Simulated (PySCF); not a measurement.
SMILES C[CH](C)[Ga]([F])[F] (C3H7F2Ga) (B3LYP/def2-SVP optimised geometry):

```
13

Ga    -1.320    -0.002     0.000
F     -2.313     1.449     0.000
F     -2.323    -1.445    -0.037
C      0.659    -0.002     0.000
C      1.223    -1.276     0.642
C      1.221     1.288     0.612
H      0.899    -0.014    -1.079
H      2.323    -1.300     0.544
H      0.992    -1.328     1.719
H      0.827    -2.191     0.174
H      0.827     2.191     0.120
H      2.321     1.309     0.519
H      0.985     1.367     1.687
```

Method: B3LYP/def2-TZVP (PySCF).

Task: What are the frontier orbital energies and the dipole moment?

Result: HOMO-2 -10.06 eV, HOMO-1 -10.01 eV, HOMO -8.28 eV, LUMO -1.22 eV, LUMO+1 -1.06 eV; dipole moment 3.90 D.

On the same geometry PBE/def2-TZVP (PySCF 2.14.0) gives HOMO-2 -8.69 eV, HOMO-1 -8.48 eV, HOMO -7.18 eV, LUMO -1.77 eV, LUMO+1 -1.56 eV; dipole moment 3.77 D.

Meta-Löwdin charges at B3LYP/def2-TZVP: Ga1 1.08, F2 -0.50, F3 -0.50, C4 -0.24, C5 -0.31, C6 -0.31, H7 0.12, H8 0.11, H9 0.11, H10 0.12, H11 0.12, H12 0.11, H13 0.11.
